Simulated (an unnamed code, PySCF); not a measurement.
Energy difference R1 → P1, each structure at its B3LYP-D3(BJ)/def2-TZVP stationary point, reached from a drawn start; harmonic modes at that level show minima.
R1, BFGeH6O (SMILES B[O][GeH3].F) (charge 0, multiplicity 1):
```json
[
 {"atom": "O", "x (Å)": "0.3973", "y (Å)": "0.0383", "z (Å)": "-0.0842"},
 {"atom": "Ge", "x (Å)": "-1.3892", "y (Å)": "-0.1460", "z (Å)": "0.2808"},
 {"atom": "H", "x (Å)": "-1.5677", "y (Å)": "-1.6211", "z (Å)": "0.6440"},
 {"atom": "H", "x (Å)": "-2.0992", "y (Å)": "0.2398", "z (Å)": "-1.0179"},
 {"atom": "H", "x (Å)": "-1.6893", "y (Å)": "0.8066", "z (Å)": "1.4435"},
 {"atom": "B", "x (Å)": "1.2790", "y (Å)": "0.8486", "z (Å)": "0.5424"},
 {"atom": "H", "x (Å)": "0.9155", "y (Å)": "1.5487", "z (Å)": "1.4438"},
 {"atom": "H", "x (Å)": "2.4102", "y (Å)": "0.8333", "z (Å)": "0.1635"},
 {"atom": "H", "x (Å)": "0.8396", "y (Å)": "-0.9652", "z (Å)": "-1.3514"},
 {"atom": "F", "x (Å)": "0.9038", "y (Å)": "-1.5828", "z (Å)": "-2.0648"}
]
```
P1, BFGeH6O (SMILES BO.[F][GeH3]) (charge 0, multiplicity 1):
```xyz
10

Ge    -1.042    -0.952    -1.088
H     -1.240    -2.029    -2.165
H     -1.106     0.470    -1.648
H     -1.948    -1.172     0.128
F      0.610    -1.195    -0.519
B      1.249     1.035     0.765
H      1.399     1.565    -0.292
H      2.151     0.541     1.372
O     -0.001     1.084     1.294
H     -0.070     0.653     2.153
```

P less R. No zero-point or thermal terms; no spin–orbit coupling. One arrangement of each flexible species, with no search for the lowest. No counterpoise correction.

Correlated levels freeze the cores. In cc and def2 sets filled d and f shells under p-block atoms count as core.

Codes used: unnamed code (Gaussian basis) for Hartree–Fock, density functionals and correlated methods; PySCF for the D3/D4 terms. All values are computed, each at the level named.

Total energies in hartree:

| structure | PBE/def2-TZVPPD | B3LYP-D3(BJ)/def2-TZVPPD | CCSD(T)/aug-cc-pVTZ |
|---|---|---|---|
| R1 | -2280.119083 | -2280.740627 | -2278.841832 |
| P1 | -2280.122086 | -2280.744018 | -2278.846220 |

### Question
Work out the reaction energy at each level in kcal/mol (1 hartree = 627.50947 kcal/mol), and say how far PBE/def2-TZVPPD lies from CCSD(T)/aug-cc-pVTZ.

### Answer
- PBE/def2-TZVPPD: (-2280.122086) − (-2280.119083) = -0.003003 hartree = -1.88 kcal/mol
- B3LYP-D3(BJ)/def2-TZVPPD: (-2280.744018) − (-2280.740627) = -0.003391 hartree = -2.13 kcal/mol
- CCSD(T)/aug-cc-pVTZ: (-2278.846220) − (-2278.841832) = -0.004388 hartree = -2.75 kcal/mol
PBE/def2-TZVPPD less CCSD(T)/aug-cc-pVTZ: 0.87 kcal/mol. CCSD(T)/aug-cc-pVTZ is the level counted from, the highest shown, and no exact or measured value.

The unnamed code is an electronic-structure program.
